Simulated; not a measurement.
Calculated with an electronic-structure code (gas phase, PBE0-D4/def2-TZVP geometries, no zero-point term in ΔE). CBS: MP2 limit from def2 TZ/QZ plus the TZ coupled-cluster correction, frozen cores. DFT in def2-TZVPP. B3LYP here is the variant with VWN-RPA as its local correlation; programs differ in this. For Ge, Se outer-core shells are correlated without core-valence functions, which leaves a few kJ/mol of doubt a bond. Scalar relativity is left out up to krypton.

Reaction (redistribution): `BC1[SiH2][Se]1` + `[CH3][GeH2][F]` → `[BH2][GeH2][CH3]` + `FC1[SiH2][Se]1`

(1) Is it downhill or uphill in electronic energy at CCSD(T)/CBS, and by how much? (Best estimate.)

(2) What do these levels give: PBE-D4, r2SCAN-D4, PBE0-D4, B3LYP-D4, B2PLYP, r2SCAN, PBE0, B3LYP, CCSD/def2-TZVPP, CCSD(T)/def2-TZVPP, HF/def2-QZVPP, CCSD/CBS(def2)? (An estimate is asked.)

Largest T1 diagnostic among the species: 0.012.

Answers

(1) The calculation gave: Uphill: ΔE = +53.8 kcal/mol.

(2) The program gave: PBE-D4 49.9, r2SCAN-D4 52.7, PBE0-D4 51.7, B3LYP-D4 52.4, B2PLYP 54.1, r2SCAN 52.7, PBE0 51.3, B3LYP 51.6, CCSD/def2-TZVPP 53.7, CCSD(T)/def2-TZVPP 53.7, HF/def2-QZVPP 55.6, CCSD/CBS(def2) 53.7 kcal/mol.

From PBE to PBE0 (25 % exact exchange), in def2-TZVPP and without D4, ΔE moves by +1.9 kcal/mol. The D4 term adds +0.8 kcal/mol with B3LYP and +0.4 kcal/mol with PBE0; it sums over pairs of atoms, weighted by their polarisabilities, and B3LYP, whose exchange is more repulsive, gets the larger term.

Wall times of runs on species here (7 to 10 atoms): PBE-D4/def2-TZVPP single point (4 runs), 1.9 to 2.6 s each on 2 to 4 threads; PBE0-D4/def2-TZVP vibrational analysis (3 runs), 66 s to 1.8 min each on 2 threads. They ran on various AMD EPYC, Arm Neoverse and Intel Xeon processors (where recorded). Some hosts were shared, and the program was a development build.
